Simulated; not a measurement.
Gas-phase electronic energies from the program, PBE0-D4/def2-TZVP geometries. CCSD(T)/CBS is the MP2 limit (def2-TZVPP, def2-QZVPP) plus CCSD(T) − MP2 in def2-TZVPP, frozen cores. DFT in def2-TZVPP. B3LYP here is the variant with VWN-RPA as its local correlation; programs differ in this. One conformer a species, not always the lowest.

Consider the cleavage of the B–B bond: `BBCCCl` + `[OH][AlH][CH2]S` → `B[O][AlH][CH2]S` + `BCCCl`.

Question: Is it downhill or uphill in electronic energy at CCSD(T)/CBS, and by how much? (An estimate is asked.)

Answer: the program gave: Downhill: ΔE = -144.9 kJ/mol.

Question: What do these levels give: PBE0-D4, B3LYP-D4, ωB97X-V, CCSD(T)/def2-TZVPP, HF/def2-QZVPP, SCS-MP2/def2-QZVPP? (An estimate is asked.)

Answer: Computed: PBE0-D4 -135.1, B3LYP-D4 -146.8, ωB97X-V -142.9, CCSD(T)/def2-TZVPP -147.7, HF/def2-QZVPP -166.7, SCS-MP2/def2-QZVPP -153.9 kJ/mol.

Largest T1 diagnostic among the species: 0.013.

From PBE to PBE0 (25 % exact exchange), in def2-TZVPP and without D4, ΔE moves by −7.0 kJ/mol. In def2-TZVPP, CCSD(T) changes the Hartree–Fock value by +18.4 kJ/mol (the triples alone add +1.3 kJ/mol) and MP2 changes it by +13.8 kJ/mol.

Wall times of runs on species here (9 to 12 atoms): PBE0-D4/def2-TZVPP single point (4 runs), 2.8 to 4.1 s each on 2 to 4 threads; PBE0-D4/def2-TZVP vibrational analysis (2 runs), 2 to 2.5 min each on 2 threads. They ran on Arm Neoverse V1 or Arm Neoverse V2. The hosts were shared, so the times are rough. The program was a development build.
